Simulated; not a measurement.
A set of 12 reactions (redistribution), with CCSD(T)/CBS values in kJ/mol:

```
                                                                                                  reaction      ΔE
                     `N=[C](O)[AlH2]` + `[CH3][Al]([OH])[CH2]F` → `[CH3][AlH][C](=N)O` + `[OH][AlH][CH2]F`    -0.8
                                                        `[KH]` + `COC(F)[TeH]` → `[CH3][K]` + `OC(F)[TeH]`   -55.1
                               `[AlH2][SiH2][SiH3]` + `B[NH][AlH2]` → `[AlH2][NH][AlH2]` + `B[SiH2][SiH3]`    54.6
             `[CH3][Ga]([NH2])[CH2]F` + `[F][SnH]([F])[F]` → `[CH3][GaH][CH2]F` + `[NH2][Sn]([F])([F])[F]`    52.8
                         `N#[C][Ge]([F])([F])[F]` + `[OH][SnH3]` → `[OH][Ge]([F])([F])[F]` + `N#[C][SnH3]`   -60.3
`[SiH3][GeH2][GeH2][GeH3]` + `S[SiH2][SiH2][GeH3]` → `[SiH3][GeH2][GeH2][SiH2][SiH2][GeH3]` + `[SH][GeH3]`    16.5
                                        `C[O][AlH][BH]S` + `[SiH3]C[SeH]` → `[SiH3]CBS` + `C[O][AlH][SeH]`  -211.6
                                       `N[SiH2][SiH](O)F` + `BO[SiH2]F` → `O[SiH](F)[SiH2]F` + `BO[SiH2]N`     3.5
                                       `[BH2][InH][F]` + `C[SiH](S)[SeH]` → `B[SiH](C)S` + `[F][InH][SeH]`   -28.9
                             `C[SiH](F)O[SiH2]O` + `[F][InH][I]` → `O[SiH2]O[SiH2]F` + `[CH3][In]([F])[I]`    17.8
                                          `C#CBN` + `[AlH2][CH]1N[SiH2]1` → `NBC1N[SiH2]1` + `C#[C][AlH2]`   -19.1
                                               `O[Si](O)(F)[SeH]` + `CBOCO` → `OCOB[SeH]` + `C[Si](O)(O)F`    -7.4
```

Computed with an electronic-structure code on PBE0-D4/def2-TZVP structures; ΔE is electronic, products minus reactants. CBS: MP2 limit from def2 TZ/QZ plus the TZ coupled-cluster correction, frozen cores. This one scheme is used for every species. Functionals use def2-TZVPP. B3LYP here is the variant with VWN-RPA as its local correlation; programs differ in this. Elements past krypton have def2 core potentials. For Ga, Ge, I, In, K, Se, Sn, Te outer-core shells are correlated without core-valence functions, which leaves a few kJ/mol of doubt a bond. Scalar relativity is left out up to krypton. Each species was taken in one conformer, which may not be the lowest.

Give the mean, mean absolute and largest difference (level minus CCSD(T)/CBS, kJ/mol) for: PBE-D4, B3LYP-D4, ωB97X-V, ωB97M-V, r2SCAN, B3LYP, HF/def2-TZVPP, MP2/def2-TZVPP, CCSD/def2-TZVPP, CCSD(T)/def2-TZVPP, HF/def2-QZVPP, MP2/def2-QZVPP, HF/CBS(def2), CCSD/CBS(def2). (An estimate is asked.)

The program gave:
```json
{"level": "PBE-D4", "mean": "2.9", "mean absolute": "4.1", "largest": "9.8"}
{"level": "B3LYP-D4", "mean": "1.8", "mean absolute": "2.7", "largest": "7.9"}
{"level": "ωB97X-V", "mean": "2.0", "mean absolute": "3.5", "largest": "16.8"}
{"level": "ωB97M-V", "mean": "1.6", "mean absolute": "2.8", "largest": "10.4"}
{"level": "r2SCAN", "mean": "0.7", "mean absolute": "2.7", "largest": "9.2"}
{"level": "B3LYP", "mean": "1.3", "mean absolute": "3.0", "largest": "10.1"}
{"level": "HF/def2-TZVPP", "mean": "-0.1", "mean absolute": "8.6", "largest": "29.9"}
{"level": "MP2/def2-TZVPP", "mean": "-1.8", "mean absolute": "3.2", "largest": "-7.2"}
{"level": "CCSD/def2-TZVPP", "mean": "0.0", "mean absolute": "1.8", "largest": "7.0"}
{"level": "CCSD(T)/def2-TZVPP", "mean": "-0.1", "mean absolute": "1.8", "largest": "-4.6"}
{"level": "HF/def2-QZVPP", "mean": "0.0", "mean absolute": "8.6", "largest": "30.0"}
{"level": "MP2/def2-QZVPP", "mean": "-1.7", "mean absolute": "3.0", "largest": "-9.1"}
{"level": "HF/CBS(def2)", "mean": "0.0", "mean absolute": "8.6", "largest": "30.0"}
{"level": "CCSD/CBS(def2)", "mean": "0.1", "mean absolute": "1.3", "largest": "3.0"}
```

The largest T1 diagnostic in the set is 0.017, for `[KH]` (customary mark 0.02).

CCSD(T)/CBS is a level of theory with its own doubt, and the functionals carry their triple-zeta basis error, so these figures describe this set and don't rank the functionals.

Wall times of runs on species here (2 to 20 atoms): PBE-D4/def2-TZVPP single point (48 runs), 0.8 to 7 s each on 2 to 6 threads, plus one NVIDIA H100 GPU for 3 of the runs; B3LYP-D4/def2-TZVPP single point (48 runs), 1 to 13 s each on 2 to 6 threads, plus one NVIDIA H100 GPU for 3 of the runs; wB97X-V/def2-TZVPP single point (48 runs), 2.5 to 22 s each on 2 to 6 threads, plus one NVIDIA H100 GPU for 3 of the runs; MP2/def2-QZVPP single point (43 runs), 3.9 to 56 s each on 2 to 6 threads, plus one NVIDIA H100 GPU for 3 of the runs; PBE0-D4/def2-TZVP relaxation (48 runs), 4.9 s to 2 min each on 2 to 6 threads, plus one NVIDIA H100 GPU for 4 of the runs; PBE0-D4/def2-TZVP vibrational analysis (35 runs), 10 s to 5.8 min each on 2 to 4 threads, plus one NVIDIA H100 GPU for 2 of the runs. They ran on various AMD EPYC, Arm Neoverse and Intel Xeon processors (where recorded). Some hosts and some GPUs were shared, and the program was a development build.
